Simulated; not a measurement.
Compare A (`C=C1C[SiH]1CF`) with its isomer B (`C[SiH2]C1=C(F)C1`).

Computed with an electronic-structure code on PBE0-D4/def2-TZVP structures; ΔE is electronic, products minus reactants. CCSD(T)/CBS is the MP2 limit (def2-TZVPP, def2-QZVPP) plus CCSD(T) − MP2 in def2-TZVPP, frozen cores. DFT in def2-TZVPP. B3LYP here is the variant with VWN-RPA as its local correlation; programs differ in this. One conformer a species, not always the lowest.

Q: Which is lower in electronic energy at CCSD(T)/CBS, and by how much? (Best estimate.)

A: the program gave: A, by 3.2 kcal/mol.

Q: Give E(B) − E(A) in kcal/mol with B3LYP, PBE-D4, MP2/def2-TZVPP, B3LYP-D4, CCSD/def2-TZVPP, ωB97M-V, B2PLYP. (An estimate is asked.)

A: The calculation gave: B3LYP 3.0, PBE-D4 3.0, MP2/def2-TZVPP 0.5, B3LYP-D4 3.4, CCSD/def2-TZVPP 2.3, ωB97M-V 2.7, B2PLYP 2.3. None reverses the order clearly.

Largest T1 diagnostic: 0.012.

Wall-clock times of runs on species here (13 atoms): PBE-D4/def2-TZVPP single point (2 runs), 3 to 3.4 s each; CCSD(T)/def2-TZVPP single point (2 runs), 14 to 17 min each. They ran on 4 threads of Arm Neoverse V2. The hosts were shared, and the program was a development build.
